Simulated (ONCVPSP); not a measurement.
# How hard is this ytterbium ONCV potential?

| Property | Result |
| --- | --- |
| Element | Yb (Z = 70) |
| Generator | ONCVPSP 4.0.1 |
| Type | optimised norm-conserving Vanderbilt (ONCV) |
| Functional | PBE |
| Relativity | scalar-relativistic |
| Frozen core | [Kr] 4d10 4f13 |
| Valence charge | 11 |
| Reference configuration | 5s2 5p6 5d2 6s1 |
| Partial waves | 5s+6s: rc 2.05 bohr, ncon 4, nbas 8, qcut 5.5 1/bohr, 2 projectors; 5p: rc 1.35 bohr, ncon 4, nbas 8, qcut 4.8 1/bohr, 3 projectors, debl 3.6 Ha; 5d: rc 2.90 bohr, ncon 3, nbas 7, qcut 4.6 1/bohr, 2 projectors, debl 2.7 Ha |
| Local potential | polynomial inside 1.30 bohr (lpopt 3, dvloc0 0 Ha) |
| Core correction | Teter function, fcfact 5.75, rcfact 1.6 |

Question: For each optimised wave give the share of its norm inside rc, the residual kinetic energy above qcut (Ha) and the cutoffs (Ha) for errors of 10, 1, 0.1 and 0.01 mHa per electron.

Answer:

```json
{"wave": "5s", "norm inside rc": "0.967", "residual KE": "1.4e-05", "10 mHa": "4.4", "1 mHa": "10.6", "0.1 mHa": "13.1", "0.01 mHa": "18.1"}
{"wave": "6s", "norm inside rc": "0.066", "residual KE": "1.8e-05", "10 mHa": "3.1", "1 mHa": "9.7", "0.1 mHa": "13.0", "0.01 mHa": "18.5"}
{"wave": "5p", "norm inside rc": "0.491", "residual KE": "1.8e-02", "10 mHa": "16.2", "1 mHa": "96.9", "0.1 mHa": "115.8", "0.01 mHa": "153.2"}
{"wave": "p projector 2", "norm inside rc": "0.068", "residual KE": "1.3e-02", "10 mHa": "13.2", "1 mHa": "35.9", "0.1 mHa": "99.0", "0.01 mHa": "152.3"}
{"wave": "p projector 3", "norm inside rc": "0.050", "residual KE": "4.6e-02", "10 mHa": "19.6", "1 mHa": "67.8", "0.1 mHa": "166.2", "0.01 mHa": "190.4"}
{"wave": "5d", "norm inside rc": "0.539", "residual KE": "3.1e-06", "10 mHa": "5.6", "1 mHa": "7.4", "0.1 mHa": "8.8", "0.01 mHa": "9.9"}
{"wave": "d projector 2", "norm inside rc": "0.216", "residual KE": "6.3e-04", "10 mHa": "8.2", "1 mHa": "10.3", "0.1 mHa": "22.0", "0.01 mHa": "39.9"}
```

The occupied waves need 97 Ha and 116 Ha for 1 and 0.1 mHa. 2 of 4 tests not solved or not reliable.

Cost: the ONCVPSP run behind this took 10 s (wall time) on one thread (processor not recorded).
